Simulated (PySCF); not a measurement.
Work out the structure from these simulated measurements.

Formula: C3H11FO3Si3.

| Item | Value |
| --- | --- |
| NMR, other nuclei | isotropic shieldings of nuclei other than C and H, by class: 243 (1 O), 244 (1 O), 249 (1 O), 370 (1 F), 377 (1 Si), 388 (1 Si), 388 (1 Si) ppm [GIAO PBE0/pcSseg-1] |
| Rotational structure | rotational constants A, B, C: 1.804, 0.453, 0.402 GHz [GFN2-xTB] |
| 1H NMR | chemical shifts (computed TMS as zero) by class: 5.39 (1 H), 5.27 (1 H), 5.23 (1 H), 5.19 (1 H), 5.18 (1 H), 5.13 (1 H), 1.43 (3 H), 1.16 (1 H), 0.86 (1 H) ppm [GIAO PBE0/pcSseg-1] |
| Dipole | 1.87 D [PBE0/pcSseg-1] |
| 13C NMR | chemical shifts (computed TMS as zero) by class: 89.8 (1 C), 31.3 (1 C), 27.5 (1 C) ppm [GIAO PBE0/pcSseg-1] |

Electronic properties: PySCF, gas phase, density fitting. Levels stand in brackets. The structure is a single GFN2-xTB conformer in the gas phase; no vibrational or solvent corrections. NMR classes are plain means over equivalent atoms (diastereotopic ones count apart unless rotation or inversion swaps them), as if these changed places fast.

Task: What is the compound? Reason from the data.

Result: Numbering: `[CH3:1][C@@H:2]([F:3])[CH2:4][SiH:5]1[O:6][SiH2:7][O:8][SiH2:9][O:10]1`. Its formula, C3H11FO3Si3, gives 1 degree of unsaturation: 1 ring and 0 π bonds in the structure found. 3 carbons fall into 3 classes; from least to most shielded: sp3 C–F carbon [C2] (89.8 ppm), chain sp3 carbon bound to silicon [C4] (31.3 ppm), methyl carbon [C1] (27.5 ppm). Hydrogen classes from least to most shielded: 1 H on an oxygen-bound silicon, Si5 (5.39 ppm), 1 H on an oxygen-bound silicon, Si7 (5.27 ppm), 1 H on an oxygen-bound silicon, Si9 (5.23 ppm), 1 H on an oxygen-bound silicon, Si7 (5.19 ppm), 1 H on an oxygen-bound silicon, Si9 (5.18 ppm), 1 H on an sp3 C–F carbon, C2 (5.13 ppm), 3 H on a methyl carbon, C1 (1.43 ppm, a mean of values up to 0.8 ppm apart in this geometry), 1 H on an sp3 carbon bound to silicon, C4 (1.16 ppm), 1 H on an sp3 carbon bound to silicon, C4 (0.86 ppm). The other shieldings belong to: 243 ppm, siloxane oxygen [O10]; 244 ppm, siloxane oxygen [O6]; 249 ppm, siloxane oxygen [O8]; 370 ppm, alkyl fluorine [F3]; 377 ppm, oxygen-bound silicon [Si5]; 388 ppm, oxygen-bound silicon [Si7]; 388 ppm, oxygen-bound silicon [Si9]. The optimised geometry has point group C1 and is an asymmetric top. Structure: `C[C@@H](F)C[SiH]1O[SiH2]O[SiH2]O1`. The assignments are read from this structure; whether some other isomer fits the data as well wasn't checked. The mirror image fits equally.

Timing: the PBE0/pcSseg-1 NMR shielding run behind this (21 atoms in its input) needed 64 s of wall time on one thread (processor not recorded).
